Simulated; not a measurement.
Species: neutral polonium. Configuration: [Hg] 6p4. Method: scalar-relativistic Kohn-Sham, BLYP, spin-polarised, spherical densities, point nucleus; open shells are filled with parallel spins first (spin-orbit coupling, left out, can overturn this in heavy ions); computed with a radial shooting solver on a logarithmic mesh with Libxc functionals.

Normalised radial functions P(r) = r R(r), r in bohr:

r,6s down
0.002381,0.0676
0.003253,0.0786
0.004409,0.0875
0.006023,0.0919
0.008162,0.0872
0.01115,0.0678
0.01511,0.0300
0.02048,-0.0263
0.02798,-0.0924
0.03792,-0.1370
0.05181,-0.1199
0.07021,-0.0163
0.09592,0.1362
0.13,0.1965
0.1776,0.0435
0.2407,-0.2133
0.3288,-0.2463
0.4457,0.0853
0.6088,0.4125
0.8251,0.2501
1.127,-0.3269
1.528,-0.7638
2.087,-0.7660
2.829,-0.4807
3.864,-0.1936
5.237,-0.0501
7.155,-0.0068
9.697,-0.0004

6s down: eigenvalue -16.264 eV, 5 radial nodes at r = 0.0180, 0.0727, 0.187, 0.419, 0.956 bohr, <r> = 2.05 bohr, 90 % of the charge inside 2.99 bohr.

The calculation behind this took 0.49 s of wall time on one thread (processor not recorded).
